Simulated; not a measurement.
Results of a calculation; reference values are marked as such.
Coulomb parameter of the 5f shell of the nobelium ion No2+ in the model configuration [Rn] 5f13 7p1, as a second difference U = [E(n + 0.25) + E(n - 0.25) - 2 E(n)] / (0.25)^2 with all orbitals relaxed. "Bare": the charge of the atom changes with n. "Screened": the 7p shell takes up the change at fixed total charge, which measures U(5f,5f) + U(7p,7p) - 2 U(5f,7p). Code: a radial shooting solver on a logarithmic mesh with Libxc functionals. Model: scalar-relativistic Kohn-Sham, PBEsol, spin-unpolarised, spherical densities, finite nucleus; Fermi nuclear charge, rms radius 5.9 fm (estimated from 0.836 A^(1/3) + 0.57 fm).

case                  configuration  E - E(n) (eV)
start                 [Rn] 5f13 7p1          0.000
bare +0.25         [Rn] 5f13.25 7p1         -6.873
bare -0.25         [Rn] 5f12.75 7p1          7.843
screened +0.25  [Rn] 5f13.25 7p0.75         -4.041
screened -0.25  [Rn] 5f12.75 7p1.25          4.448

U(bare) = 15.516 eV, U(screened by 7p) = 6.510 eV, against the Slater integral F0(5f,5f) = 24.591 eV with frozen orbitals.

Timing: 5 timed runs behind this took 0.18 s of wall time each, on one thread (processor not recorded).
